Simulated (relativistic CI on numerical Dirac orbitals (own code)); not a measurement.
Inner-shell lines of Ir⁵²⁺

Computed by Dirac-Coulomb-Breit CI, orbitals from a KLI potential per configuration, model QED (radiative potential, 1s self-energy scaled to tabulated hydrogen-like ionisation energies), unscaled Slater integrals (own radial code, finite nucleus).

Configurations in the expansion (outside the closed core 2s2 2p6 3s2 3p6): 1s2 3d7, 1s 3d7 4p. Levels of other configurations are missing.

The table holds the strongest lines. The upper levels have an inner-shell vacancy. Auger decay, open to those above the ionisation limit, is not computed, and radiative decays to configurations outside the model are missing too. Absolute energies can be off by a few tenths of a per cent, so close lines can change order. LS names give the leading component, which can be well under half, for lower levels too. Brackets number the levels in order of energy.

| λ (Å) | Upper | Lower | A (s⁻¹) | gA (s⁻¹) |
| --- | --- | --- | --- | --- |
| 0.162395 | 1s 3d7 4p 4G°_11/2 [21] | 1s2 3d7 4F_9/2 [1] | 8.43e+14 | 1.01e+16 |
| 0.162388 | 1s 3d7 4p 2I°_13/2 [45] | 1s2 3d7 2H_11/2 [9] | 8.72e+14 | 1.22e+16 |
| 0.162386 | 1s 3d7 4p 4G°_11/2 [36] | 1s2 3d7 4F_9/2 [5] | 8.33e+14 | 1.00e+16 |
| 0.162385 | 1s 3d7 4p 2G°_9/2 [55] | 1s2 3d7 2F_7/2 [10] | 8.43e+14 | 8.43e+15 |
| 0.162384 | 1s 3d7 4p 4G°_9/2 [32] | 1s2 3d7 4F_7/2 [4] | 7.93e+14 | 7.93e+15 |
| 0.162377 | 1s 3d7 4p 2I°_11/2 [96] | 1s2 3d7 2H_9/2 [15] | 8.70e+14 | 1.04e+16 |
| 0.162371 | 1s 3d7 4p 2G°_9/2 [54] | 1s2 3d7 2H_11/2 [9] | 8.57e+14 | 8.57e+15 |
| 0.162083 | 1s 3d7 4p 4G°_11/2 [70] | 1s2 3d7 4F_9/2 [1] | 1.75e+15 | 2.10e+16 |
| 0.162081 | 1s 3d7 4p 2D°_5/2 [79] | 1s2 3d7 2P_3/2 [2] | 1.61e+15 | 9.64e+15 |
| 0.162081 | 1s 3d7 4p 2F°_7/2 [86] | 1s2 3d7 2D_5/2 [3] | 1.83e+15 | 1.46e+16 |
| 0.16208 | 1s 3d7 4p 4F°_9/2 [72] | 1s2 3d7 4F_9/2 [1] | 1.76e+15 | 1.76e+16 |
| 0.162077 | 1s 3d7 4p 2G°_9/2 [144] | 1s2 3d7 2H_11/2 [9] | 8.20e+14 | 8.20e+15 |
| 0.162077 | 1s 3d7 4p 2D°_5/2 [87] | 1s2 3d7 2D_5/2 [3] | 1.51e+15 | 9.05e+15 |
| 0.162075 | 1s 3d7 4p 2F°_7/2 [74] | 1s2 3d7 4F_9/2 [1] | 1.26e+15 | 1.00e+16 |
| 0.162073 | 1s 3d7 4p 2I°_13/2 [147] | 1s2 3d7 2H_11/2 [9] | 1.79e+15 | 2.50e+16 |
| 0.162072 | 1s 3d7 4p 4G°_9/2 [118] | 1s2 3d7 4F_7/2 [4] | 1.59e+15 | 1.59e+16 |
| 0.162072 | 1s 3d7 4p 4F°_7/2 [119] | 1s2 3d7 4F_7/2 [4] | 1.57e+15 | 1.25e+16 |
| 0.162072 | 1s 3d7 4p 4D°_7/2 [145] | 1s2 3d7 4P_5/2 [7] | 1.22e+15 | 9.75e+15 |
| 0.162071 | 1s 3d7 4p 4G°_11/2 [127] | 1s2 3d7 4F_9/2 [5] | 1.74e+15 | 2.09e+16 |
| 0.162068 | 1s 3d7 4p 2G°_9/2 [133] | 1s2 3d7 4F_9/2 [5] | 1.43e+15 | 1.43e+16 |
| 0.162067 | 1s 3d7 4p 2F°_5/2 [179] | 1s2 3d7 2D_3/2 [12] | 1.77e+15 | 1.06e+16 |
| 0.162067 | 1s 3d7 4p 4D°_5/2 [121] | 1s2 3d7 4F_7/2 [4] | 1.35e+15 | 8.08e+15 |
| 0.162066 | 1s 3d7 4p 2F°_7/2 [170] | 1s2 3d7 2F_5/2 [11] | 1.44e+15 | 1.15e+16 |
| 0.162066 | 1s 3d7 4p 2G°_9/2 [164] | 1s2 3d7 2F_7/2 [10] | 1.25e+15 | 1.25e+16 |
| 0.162065 | 1s 3d7 4p 2G°_9/2 [210] | 1s2 3d7 2G_7/2 [17] | 7.89e+14 | 7.89e+15 |
| 0.162064 | 1s 3d7 4p 4P°_5/2 [151] | 1s2 3d7 4P_5/2 [7] | 1.51e+15 | 9.03e+15 |
| 0.162063 | 1s 3d7 4p 4F°_5/2 [186] | 1s2 3d7 4F_5/2 [13] | 1.35e+15 | 8.10e+15 |
| 0.162062 | 1s 3d7 4p 2H°_11/2 [157] | 1s2 3d7 2H_11/2 [9] | 1.08e+15 | 1.30e+16 |
| 0.16206 | 1s 3d7 4p 2G°_7/2 [207] | 1s2 3d7 2H_9/2 [15] | 1.14e+15 | 9.11e+15 |
| 0.162059 | 1s 3d7 4p 2I°_11/2 [208] | 1s2 3d7 2H_9/2 [15] | 1.63e+15 | 1.95e+16 |
| 0.162057 | 1s 3d7 4p 4G°_7/2 [193] | 1s2 3d7 4F_5/2 [13] | 1.04e+15 | 8.31e+15 |
| 0.162057 | 1s 3d7 4p 2G°_7/2 [215] | 1s2 3d7 2G_7/2 [17] | 1.55e+15 | 1.24e+16 |
| 0.162055 | 1s 3d7 4p 2H°_9/2 [217] | 1s2 3d7 2G_7/2 [17] | 8.87e+14 | 8.87e+15 |
| 0.162049 | 1s 3d7 4p 2D°_5/2 [225] | 1s2 3d7 2D_5/2 [18] | 1.55e+15 | 9.32e+15 |
| 0.162045 | 1s 3d7 4p 2F°_5/2 [232] | 1s2 3d7 2D_3/2 [19] | 1.66e+15 | 9.98e+15 |

The calculation behind this took 0.18 s on one thread (processor not recorded).
